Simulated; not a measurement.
A set of 12 reactions (group exchange), with CCSD(T)/CBS values in kJ/mol:

```csv
reaction,ΔE
`NBCCN` + BH₃ → `BCCN` + `BN`,-7.0
`FC(F)C(F)F` + `[SH][SnH3]` → `F[CH](F)[SnH2][SH]` + `FCF`,14.9
`N[BH][GeH]([OH])[F]` + `CBr` → `NBBr` + `[CH3][GeH]([OH])[F]`,-140.5
`O=C[CH2][GeH3]` + `BrCBr` → `[GeH3][Br]` + `O=CCCBr`,-116.4
`N#C[CH2][AlH2]` + `[SiH3]B1C[SiH2]1` → `[AlH2][CH]1[SiH2]B1[SiH3]` + `CC#N`,-90.0
`C#CCCl` + `[Cl][GeH2][Cl]` → `Cl[CH2][GeH]([Cl])[Cl]` + `C#C`,-18.9
`[F][Zn][BH][SiH3]` + `COC(C)S` → `C[CH](S)[Zn][F]` + `COB[SiH3]`,-169.9
`[ZnH][O][SiH2]Br` + `NCCO` → `OC[SiH2]Br` + `NC[O][ZnH]`,194.6
`B[O][AlH][BH2]` + `C#COC(C)F` → `B[O][AlH][CH3]` + `BC(F)OC#C`,-34.8
`CC(N)=O` + `CC(C)CS` → `CC(C)C(C)S` + `NC=O`,21.7
`C[S][GeH2][SiH3]` + CH₄ → `C[S][GeH2][CH3]` + SiH₄,31.7
`FC1=N[SiH]1Cl` + CH₄ → `C[SiH]1N=C1F` + HCl,92.6
```

Isolated molecules relaxed with PBE0-D4/def2-TZVP; ΔE leaves out vibrations. CCSD(T)/CBS adds triple-zeta CCSD(T) − MP2 to the extrapolated MP2 energy (def2 sets, frozen cores). This one scheme is used for every species. DFT in def2-TZVPP. B3LYP here is the variant with VWN-RPA as its local correlation; programs differ in this. def2 core potentials past Kr. For Br, Ge, Sn outer-core shells are correlated without core-valence functions, which leaves a few kJ/mol of doubt a bond. Scalar relativity is left out up to krypton. Each species was taken in one conformer, which may not be the lowest. Close contacts that the SMILES don't draw, and that count in the energies: H···Al 1.99 Å in `[AlH2][CH]1[SiH2]B1[SiH3]`.

(1) Give the mean, mean absolute and largest difference (level minus CCSD(T)/CBS, kJ/mol) for: PBE-D4, r2SCAN-D4, ωB97M-V, B2PLYP, PBE0, B3LYP, MP2/def2-TZVPP, SCS-MP2/def2-TZVPP, CCSD/def2-TZVPP, CCSD(T)/def2-TZVPP, HF/def2-QZVPP, HF/CBS(def2), MP2/CBS(def2), CCSD/CBS(def2). (Best estimate.)

The largest T1 diagnostic in the set is 0.016, for `[F][Zn][BH][SiH3]` (customary mark 0.02).

CCSD(T)/CBS is a level of theory with its own doubt, and the functionals carry their triple-zeta basis error, so these figures describe this set and don't rank the functionals.

## Answers

(1) The calculation gave: 
```
             level  mean  mean absolute  largest
            PBE-D4   0.8            8.5    -31.9
         r2SCAN-D4   1.1            5.1    -13.5
           ωB97M-V   0.4            3.9     -8.0
            B2PLYP   1.0            4.3     10.4
              PBE0   2.1            6.4    -17.1
             B3LYP   2.5            7.0     17.8
    MP2/def2-TZVPP  -1.7            3.8     -9.0
SCS-MP2/def2-TZVPP   0.0            3.4     -8.6
   CCSD/def2-TZVPP   1.2            3.2      8.5
CCSD(T)/def2-TZVPP   0.4            1.7      5.9
     HF/def2-QZVPP   5.5           13.0    -25.6
      HF/CBS(def2)   5.5           13.0    -25.6
     MP2/CBS(def2)  -2.1            4.2     -9.3
    CCSD/CBS(def2)   0.8            1.9      4.2
```

Wall-clock times of runs on species here (2 to 18 atoms): PBE-D4/def2-TZVPP single point (47 runs), 0.25 to 24 s each on 2 to 4 threads, plus one NVIDIA H100 GPU for 2 of the runs; r2SCAN-D4/def2-TZVPP single point (47 runs), 0.55 to 19 s each on 2 to 4 threads, plus one NVIDIA H100 GPU for 2 of the runs; wB97M-V/def2-TZVPP single point (47 runs), 0.8 to 28 s each on 2 to 4 threads, plus one NVIDIA H100 GPU for 2 of the runs; CCSD(T)/def2-QZVPP single point (9 runs), 0.95 to 35 s each on 2 to 4 threads, plus one NVIDIA H100 GPU for one of the runs; PBE0-D4/def2-TZVP relaxation (47 runs), 0.65 s to 4.2 min each on 2 to 4 threads, plus one NVIDIA H100 GPU for 3 of the runs; PBE0-D4/def2-TZVP vibrational analysis (35 runs), 1.5 s to 4.9 min each on 2 to 4 threads. They ran on various AMD EPYC, Arm Neoverse and Intel Xeon processors (where recorded). Some hosts and some GPUs were shared with other jobs. The program was a development build.
